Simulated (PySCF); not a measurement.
PySCF job for Al2(mu-Me)2(OH)4 (C₂H₁₀Al₂O₄), SMILES [CH3][Al]([OH])[OH].[CH3][Al]([OH])[OH] (of the two monomers; the molecule is their bridged dimer), neutral, multiplicity 1, B3LYP-D3(BJ)/def2-SVP. Geometry: B3LYP-D3(BJ)/def2-SVP. The isomer is the one that the SMILES or the coordinates give; other isomers of the formula were not compared. One conformer was computed; it need not be the lowest.

```python
import numpy as np
from pyscf import gto, scf, dft, df
from pyscf.hessian import thermo

mol = gto.M(
    atom='''
    Al    1.27837864   -0.00207991    0.00613866
    Al   -1.27837864    0.00207991    0.00613866
    C    -0.00043049    1.67247429   -0.06793800
    H     0.86840607    2.11539672    0.45408664
    H    -0.83576658    2.12464837    0.49885806
    H    -0.03542503    2.06637125   -1.09386855
    O     2.09168743    0.17749394    1.51124171
    H     2.79439009   -0.40505827    1.81197709
    O     2.13648399   -0.15627923   -1.47405118
    H     2.96701347    0.29783292   -1.64075205
    C     0.00043050   -1.67247429   -0.06793799
    H    -0.86840607   -2.11539670    0.45408665
    H     0.83576657   -2.12464837    0.49885809
    H     0.03542504   -2.06637125   -1.09386852
    O    -2.09168743   -0.17749394    1.51124171
    H    -2.79439009    0.40505829    1.81197709
    O    -2.13648398    0.15627922   -1.47405119
    H    -2.96701346   -0.29783293   -1.64075205
    ''',
    basis='def2-SVP',
    charge=0,
    spin=0,
    max_memory=1600,
    verbose=3,
)
mf = dft.RKS(mol, xc='b3lyp').density_fit(auxbasis='def2-universal-jkfit')
mf.disp = 'd3bj'
mf.grids.level = 3
mf.conv_tol = 1e-11
mf.max_cycle = 100
mf.kernel()

# analytic Hessian; the response equations are solved on a coarser grid
h, args, fine = mf.Hessian(), (mf.mo_energy, mf.mo_coeff, mf.mo_occ), mf.grids
h.max_memory = max(150, 2.5e-5 * df.make_auxmol(mol, mf.with_df.auxbasis).nao * mol.nelec[0] * (mol.nelec[0] + mol.nao))  # MB; small integral blocks
h1ao = h.make_h1(mf.mo_coeff, mf.mo_occ)
mf.grids = dft.Grids(mol).set(level=1).build(with_non0tab=True)
mo1, mo_e1 = h.solve_mo1(*args, h1ao)
mf.grids = fine
hess = h.hess_elec(*args, mo1, mo_e1, h1ao) + h.hess_nuc()
if mf.do_disp():
    hess += h.get_dispersion()
for i in range(mol.natm):  # the analytic DFT Hessian lacks the response of the grid: restore translational invariance
    hess[i, i] -= hess[i].sum(axis=0)
hess = (hess + hess.transpose(1, 0, 3, 2)) / 2
vib = thermo.harmonic_analysis(mol, hess, imaginary_freq=False)
thermo.dump_normal_mode(mol, vib)
th = thermo.thermo(mf, vib['freq_au'][vib['freq_au'] > 0], 298.15, 101325)
thermo.dump_thermo(mol, th)
g0 = mf.nuc_grad_method().set(verbose=0).kernel()

# dipole derivatives [dipole axis, atom, xyz] from the same response
r, irp = mol.intor('int1e_r'), mol.intor('int1e_irp').reshape(3, 3, mol.nao, mol.nao)
sl, dm0, ok = mol.aoslice_by_atom(), np.array(mf.make_rdm1()), []
dmu = np.einsum('a,xt->xat', mol.atom_charges(), np.eye(3))
for a, (_, _, p0, p1) in enumerate(sl):
    dmu[:, a] += 2 * np.einsum('xtij,ij->xt', irp[:, :, :, p0:p1], dm0.reshape(-1, mol.nao, mol.nao).sum(0)[:, p0:p1])
    for u, c, occ, f in [(mo1, mf.mo_coeff, mf.mo_occ, 4)]:
        dmu[:, a] -= f * np.einsum('tui,xuv,vi->xt', u[a], r, c[:, occ > 0], optimize=True)
L = vib['norm_mode']
ir = 974.8801 * (np.einsum('xat,kat->kx', dmu, L) ** 2).sum(1)       # km/mol
apt = np.einsum('xax->a', dmu) / 3
print('mode   freq/cm-1   IR/(km/mol)')
for k, w in enumerate(vib['freq_wavenumber']):
    print(f'{k + 1:4d} {w:11.2f} {ir[k]:13.3f}')
print('max |gradient| / (hartree/bohr):', abs(g0).max())
print('APT charges:', apt.round(4))
```

Output:

```
converged SCF energy = -867.863029948184

WARN: DFTD3 does not support analytical Hessian, using finite difference


WARN: Mole.unit (angstrom) is changed to Bohr

Mode                                 0                   1                   2
Irrep
Freq [cm^-1]                       57.2490            113.9565            149.7395
Reduced mass [au]                   4.3139              6.3714              1.3021
Force const [Dyne/A]                0.0083              0.0487              0.0172
Char temp [K]                      82.3685            163.9580            215.4418
Normal mode                   x     y     z       x     y     z       x     y     z
       0  Al                 0.00  0.00  0.01   -0.00 -0.01  0.00    0.02  0.00 -0.03
       1  Al                -0.00 -0.00  0.01    0.00  0.01  0.00    0.02  0.00  0.03
       2   C                -0.00  0.00  0.09    0.00  0.00  0.00    0.01  0.00 -0.01
       3   H                -0.01 -0.02  0.11   -0.03 -0.02  0.07    0.17  0.02 -0.30
       4   H                -0.01 -0.03  0.11   -0.03  0.02 -0.07    0.19 -0.01  0.27
       5   H                -0.00  0.05  0.11    0.10  0.00 -0.00   -0.30 -0.01 -0.00
       6   O                 0.10  0.00 -0.04   -0.01 -0.11  0.01   -0.06 -0.00  0.01
       7   H                 0.14  0.02 -0.11   -0.02 -0.14 -0.01   -0.16 -0.08  0.11
       8   O                -0.08  0.00 -0.04   -0.01  0.12 -0.02    0.03 -0.00 -0.02
       9   H                -0.09  0.00 -0.09    0.02  0.08  0.04   -0.02  0.06 -0.07
      10   C                 0.00 -0.00  0.09   -0.00 -0.00  0.00    0.01  0.00  0.01
      11   H                 0.01  0.02  0.11    0.03  0.02  0.07    0.17  0.02  0.30
      12   H                 0.01  0.03  0.11    0.03 -0.02 -0.07    0.19 -0.01 -0.27
      13   H                 0.00 -0.05  0.11   -0.10 -0.00 -0.00   -0.30 -0.01  0.00
      14   O                -0.10 -0.00 -0.04    0.01  0.11  0.01   -0.06 -0.00 -0.01
      15   H                -0.14 -0.02 -0.11    0.02  0.14 -0.01   -0.16 -0.08 -0.11
      16   O                 0.08 -0.00 -0.04    0.01 -0.12 -0.02    0.03 -0.00  0.02
      17   H                 0.09 -0.00 -0.09   -0.02 -0.08  0.04   -0.02  0.06  0.07
Mode                                 3                   4                   5
Irrep
Freq [cm^-1]                      156.7104            173.5970            177.0612
Reduced mass [au]                   1.1278              2.3952              4.3785
Force const [Dyne/A]                0.0163              0.0425              0.0809
Char temp [K]                     225.4714            249.7674            254.7516
Normal mode                   x     y     z       x     y     z       x     y     z
       0  Al                -0.00  0.03  0.00    0.00 -0.00 -0.02   -0.03 -0.00  0.00
       1  Al                 0.00 -0.03  0.00    0.00 -0.00  0.02    0.03  0.00  0.00
       2   C                -0.01  0.00 -0.00    0.01 -0.02 -0.10    0.00  0.02  0.00
       3   H                 0.15  0.06 -0.32   -0.03  0.02 -0.08   -0.01  0.01  0.03
       4   H                 0.17 -0.05  0.31   -0.04  0.04 -0.22   -0.02  0.02 -0.03
       5   H                -0.36 -0.00  0.01    0.08 -0.13 -0.15    0.03  0.01  0.00
       6   O                 0.00 -0.03  0.00   -0.01 -0.05 -0.01   -0.10  0.01  0.03
       7   H                -0.11 -0.13  0.06   -0.11 -0.12  0.07   -0.15 -0.00  0.11
       8   O                -0.02  0.01 -0.01    0.00  0.09 -0.03   -0.11 -0.01 -0.04
       9   H                 0.07 -0.13  0.05    0.15 -0.12  0.13   -0.16  0.04 -0.15
      10   C                 0.01 -0.00 -0.00    0.01 -0.02  0.10   -0.00 -0.02  0.00
      11   H                -0.15 -0.06 -0.32   -0.03  0.02  0.08    0.01 -0.01  0.03
      12   H                -0.17  0.05  0.31   -0.04  0.04  0.22    0.02 -0.02 -0.03
      13   H                 0.36  0.00  0.01    0.08 -0.13  0.15   -0.03 -0.01  0.00
      14   O                -0.00  0.03  0.00   -0.01 -0.05  0.01    0.10 -0.01  0.03
      15   H                 0.11  0.13  0.06   -0.11 -0.12 -0.07    0.15  0.00  0.11
      16   O                 0.02 -0.01 -0.01    0.00  0.09  0.03    0.11  0.01 -0.04
      17   H                -0.07  0.13  0.05    0.15 -0.12 -0.13    0.16 -0.04 -0.15
Mode                                 6                   7                   8
Irrep
Freq [cm^-1]                      178.3396            200.3422            214.3968
Reduced mass [au]                   4.2440              3.4693              1.2317
Force const [Dyne/A]                0.0795              0.0820              0.0334
Char temp [K]                     256.5910            288.2478            308.4692
Normal mode                   x     y     z       x     y     z       x     y     z
       0  Al                -0.01  0.00 -0.07    0.00  0.09 -0.01   -0.00 -0.01 -0.01
       1  Al                -0.01  0.00  0.07   -0.00 -0.09 -0.01   -0.00 -0.01  0.01
[...]
       3   H                 0.35  0.17  0.20   -0.37 -0.20 -0.23    0.36  0.20  0.23
       4   H                -0.34  0.17  0.23   -0.36  0.20  0.25    0.36 -0.20 -0.25
       5   H                -0.01  0.09 -0.27    0.01 -0.01  0.02   -0.01  0.01 -0.02
       6   O                -0.00 -0.00 -0.00    0.00 -0.00  0.00   -0.00 -0.00 -0.00
       7   H                 0.00  0.00 -0.00   -0.00  0.00  0.00    0.00  0.00 -0.00
       8   O                -0.00 -0.00  0.00    0.00 -0.00  0.00    0.00  0.00  0.00
       9   H                 0.00 -0.00 -0.00    0.00 -0.00  0.00   -0.00 -0.00  0.00
      10   C                 0.00  0.04 -0.01   -0.06 -0.00 -0.00   -0.06 -0.00 -0.00
      11   H                -0.35 -0.17  0.20    0.37  0.20 -0.23    0.36  0.20 -0.23
      12   H                 0.34 -0.17  0.23    0.36 -0.20  0.25    0.36 -0.20  0.25
      13   H                 0.01 -0.09 -0.27   -0.01  0.01  0.02   -0.01  0.01  0.02
      14   O                 0.00  0.00 -0.00   -0.00  0.00  0.00   -0.00 -0.00  0.00
      15   H                -0.00 -0.00 -0.00    0.00 -0.00  0.00    0.00  0.00  0.00
      16   O                 0.00  0.00  0.00   -0.00  0.00  0.00    0.00  0.00 -0.00
      17   H                -0.00  0.00 -0.00   -0.00  0.00  0.00   -0.00 -0.00 -0.00
Mode                                42                  43                  44
Irrep
Freq [cm^-1]                     3144.4887           3144.9425           3923.3190
Reduced mass [au]                   1.1012              1.1015              1.0677
Force const [Dyne/A]                6.4152              6.4190              9.6831
Char temp [K]                    4524.2192           4524.8721           5644.7825
Normal mode                   x     y     z       x     y     z       x     y     z
       0  Al                -0.00  0.00 -0.00   -0.00 -0.00 -0.00   -0.00 -0.00 -0.00
       1  Al                -0.00  0.00  0.00    0.00  0.00 -0.00   -0.00 -0.00  0.00
       2   C                 0.00 -0.01  0.06   -0.00  0.01 -0.06   -0.00 -0.00 -0.00
       3   H                -0.16 -0.09 -0.09    0.16  0.09  0.09    0.00  0.00  0.00
       4   H                 0.14 -0.08 -0.08   -0.14  0.08  0.08   -0.00  0.00  0.00
       5   H                -0.02  0.22 -0.57    0.02 -0.22  0.57    0.00  0.00 -0.00
       6   O                 0.00 -0.00  0.00   -0.00 -0.00 -0.00    0.03 -0.02  0.01
       7   H                -0.00  0.00  0.00    0.00  0.00 -0.00   -0.43  0.35 -0.19
       8   O                 0.00  0.00 -0.00    0.00 -0.00  0.00   -0.02 -0.01  0.00
       9   H                -0.00  0.00  0.00    0.00  0.00  0.00    0.31  0.17 -0.07
      10   C                 0.00 -0.01 -0.06    0.00 -0.01 -0.06   -0.00 -0.00  0.00
      11   H                -0.16 -0.09  0.09   -0.16 -0.09  0.09    0.00  0.00 -0.00
      12   H                 0.14 -0.08  0.08    0.14 -0.08  0.08   -0.00  0.00 -0.00
      13   H                -0.02  0.22  0.57   -0.02  0.22  0.57    0.00  0.00  0.00
      14   O                 0.00 -0.00 -0.00    0.00  0.00 -0.00    0.03 -0.02 -0.01
      15   H                -0.00  0.00 -0.00   -0.00 -0.00 -0.00   -0.43  0.35  0.19
      16   O                 0.00  0.00  0.00   -0.00  0.00  0.00   -0.02 -0.01 -0.00
      17   H                -0.00  0.00 -0.00   -0.00 -0.00  0.00    0.31  0.17  0.07
Mode                                45                  46                  47
Irrep
Freq [cm^-1]                     3923.4039           3924.6120           3925.3192
Reduced mass [au]                   1.0678              1.0675              1.0677
Force const [Dyne/A]                9.6838              9.6875              9.6928
Char temp [K]                    5644.9047           5646.6429           5647.6603
Normal mode                   x     y     z       x     y     z       x     y     z
       0  Al                -0.00 -0.00 -0.00   -0.00 -0.00 -0.00    0.00  0.00 -0.00
       1  Al                 0.00  0.00 -0.00   -0.00 -0.00  0.00   -0.00 -0.00 -0.00
       2   C                 0.00  0.00 -0.00    0.00  0.00 -0.00    0.00 -0.00 -0.00
       3   H                 0.00  0.00  0.00    0.00  0.00  0.00   -0.00 -0.00 -0.00
       4   H                 0.00 -0.00 -0.00    0.00 -0.00 -0.00   -0.00  0.00  0.00
       5   H                 0.00  0.00 -0.00    0.00  0.00 -0.00   -0.00 -0.00  0.00
       6   O                 0.03 -0.02  0.01   -0.02  0.01 -0.01   -0.02  0.02 -0.01
       7   H                -0.40  0.32 -0.18    0.26 -0.21  0.12    0.31 -0.25  0.14
       8   O                -0.02 -0.01  0.01   -0.03 -0.02  0.01   -0.03 -0.02  0.01
       9   H                 0.36  0.19 -0.08    0.50  0.27 -0.11    0.47  0.25 -0.10
      10   C                -0.00 -0.00 -0.00    0.00  0.00  0.00   -0.00  0.00 -0.00
      11   H                -0.00 -0.00  0.00    0.00  0.00 -0.00    0.00  0.00 -0.00
      12   H                -0.00  0.00 -0.00    0.00 -0.00  0.00    0.00 -0.00  0.00
      13   H                -0.00 -0.00 -0.00    0.00  0.00  0.00    0.00  0.00  0.00
      14   O                -0.03  0.02  0.01   -0.02  0.01  0.01    0.02 -0.02 -0.01
      15   H                 0.40 -0.32 -0.18    0.26 -0.21 -0.12   -0.31  0.25  0.14
      16   O                 0.02  0.01  0.01   -0.03 -0.02 -0.01    0.03  0.02  0.01
      17   H                -0.36 -0.19 -0.08    0.50  0.27  0.11   -0.47 -0.25 -0.10
temperature 298.1500 [K]
pressure 101325.00 [Pa]
Rotational constants [GHz] 1.98721 0.99703 0.88857
Symmetry number 2
Zero-point energy (ZPE) 0.12725 [Eh]   334095.279 [J/mol]
                           tot       elec      trans        rot        vib
Entropy [J/mol/K]       471.265      0.000    171.407    118.048    181.810
Cv [J/mol/K]            215.189      0.000     12.472     12.472    190.245
Cp [J/mol/K]            223.503      0.000     20.786     12.472    190.245
Internal energy [J/mol]                      3718.434   3718.434 364540.215
Internal energy [Eh]   -867.72135  -867.86303
Enthalpy [J/mol]                             6197.391   3718.434 364540.215
Enthalpy [Eh]          -867.72041
Gibbs free energy [J/mol]                  -44907.640 -31477.477 310333.542
Gibbs free energy [Eh] -867.77392
mode   freq/cm-1   IR/(km/mol)
   1       57.25         0.092
   2      113.96         0.684
   3      149.74         0.236
   4      156.71         3.445
   5      173.60        33.735
   6      177.06         0.366
   7      178.34         0.919
   8      200.34        59.805
   9      214.40       128.326
  10      215.31        30.532
  11      221.08        19.111
  12      233.32        25.375
  13      236.09        20.068
  14      289.33         2.307
  15      291.00       283.581
  16      359.19         0.944
  17      366.23         0.159
  18      391.62        40.332
  19      493.84         2.004
  20      528.11        18.967
  21      557.31       356.758
  22      576.33        75.663
  23      586.64         6.380
  24      611.66       344.242
  25      621.61       115.341
  26      654.46        99.647
  27      679.12        52.881
  28      733.88        24.396
  29      767.35       201.968
  30      806.07         3.212
  31      893.60         0.561
  32      916.95       260.095
  33     1267.07        78.773
  34     1269.19         0.006
  35     1416.64         0.400
  36     1422.08         3.857
  37     1433.59         3.476
  38     1437.99         6.893
  39     3015.24         6.931
  40     3016.14         0.018
  41     3070.05         1.203
  42     3070.78         3.688
  43     3144.49         1.196
  44     3144.94         0.188
  45     3923.32        42.162
  46     3923.40        66.541
  47     3924.61       193.287
  48     3925.32         0.101
max |gradient| / (hartree/bohr): 6.470279968210605e-05
APT charges: [ 1.6349  1.6349 -0.6131  0.0679  0.0365  0.045  -0.8793  0.2901 -0.8709
  0.2891 -0.6131  0.0679  0.0365  0.045  -0.8793  0.2901 -0.8709  0.2891]
```

The run converged.

Cost: very roughly 16 core-minutes.
